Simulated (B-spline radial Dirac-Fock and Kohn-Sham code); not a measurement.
Subshell cross sections of Au⁵⁺, photon energy 3900 eV

System: the Au⁵⁺ ion, configuration [Xe] 4f14 5d6.

Input of the calculation (task.json; shells as n, l, electrons):

```json
{"items": [{
  "Z": 79,
  "q": 5,
  "cfg": [[1, 0, 2], [2, 0, 2], [2, 1, 6], [3, 0, 2], [3, 1, 6], [3, 2, 10], [4, 0, 2], [4, 1, 6], [4, 2, 10], [4, 3, 14], [5, 0, 2], [5, 1, 6], [5, 2, 6]],
  "A": 197,
  "rrms": 5.4371,
  "do": ["binding", "quiet", "photo"],
  "hv": [26.2, 26.9, 30.0, 34.7, 59.2, 207.0, 246.0, 261.0, 417.0, 454.0, 1700.0, 1900.0, 2580.0, 3070.0, 3900.0, 4450.0, 7550.0, 7630.0, 11100.0, 31500.0, 31800.0, 38500.0, 47400.0, 142000.0]
}]}
```

Command: `python xray_run.py task.json out`

Calculated with a radial atomic solver, using the independent-particle Dirac-Slater model, thresholds from Dirac-Fock. The asymmetry parameter β is from the dipole term alone. Kinetic energies are from the vacuum level. Open shells are spread statistically over j, without multiplet splitting.

The last column is dσ/dΩ = σ/(4π) · [1 + β P₂(cos θ)] at θ = 90° from the polarisation vector of linearly polarised light.

| subshell | electrons | binding (eV) | kinetic (eV) | σ (kb) | β | dσ/dΩ (kb/sr) |
| --- | --- | --- | --- | --- | --- | --- |
| M1 (3s) | 2 | 3516.5 | 383.5 | 19.4 | 1.88 | 0.0909 |
| M2 (3p1/2) | 2 | 3237.4 | 662.6 | 28.5 | 1.28 | 0.814 |
| M3 (3p3/2) | 4 | 2832.5 | 1067.5 | 65.3 | 1.40 | 1.55 |
| M4 (3d3/2) | 4 | 2375.1 | 1524.9 | 85.7 | 1.13 | 2.98 |
| M5 (3d5/2) | 6 | 2289.6 | 1610.4 | 118 | 1.17 | 3.92 |
| N1 (4s) | 2 | 850.4 | 3049.6 | 6.30 | 1.91 | 0.0222 |
| N2 (4p1/2) | 2 | 731.0 | 3169.0 | 7.90 | 1.69 | 0.0979 |
| N3 (4p3/2) | 4 | 633.4 | 3266.6 | 16.0 | 1.72 | 0.178 |
| N4 (4d3/2) | 4 | 438.0 | 3462.0 | 14.2 | 1.39 | 0.344 |
| N5 (4d5/2) | 6 | 419.9 | 3480.1 | 19.4 | 1.33 | 0.514 |
| N6 (4f5/2) | 6 | 167.5 | 3732.5 | 3.84 | 0.98 | 0.155 |
| N7 (4f7/2) | 8 | 163.8 | 3736.2 | 4.78 | 0.96 | 0.198 |
| O1 (5s) | 2 | 194.0 | 3706.0 | 1.37 | 1.92 | 0.00456 |
| O2 (5p1/2) | 2 | 152.3 | 3747.7 | 1.50 | 1.72 | 0.0169 |
| O3 (5p3/2) | 4 | 134.9 | 3765.1 | 2.91 | 1.75 | 0.0287 |
| O4 (5d3/2) | 2.4 | 78.07 | 3821.9 | 1.04 | 1.41 | 0.0244 |
| O5 (5d5/2) | 3.6 | 75.97 | 3824.0 | 1.42 | 1.34 | 0.0370 |

Branching ratios of the spin-orbit partners (statistical value in brackets): 3p 2.29 (2.00), 3d 1.38 (1.50), 4p 2.03 (2.00), 4d 1.37 (1.50), 4f 1.25 (1.33), 5p 1.95 (2.00), 5d 1.36 (1.50).

Run: 3.8 s of CPU time on 1 thread of Intel(R) Xeon(R) Platinum 8375C CPU @ 2.90GHz (shared host), peak memory 0.40 GiB.
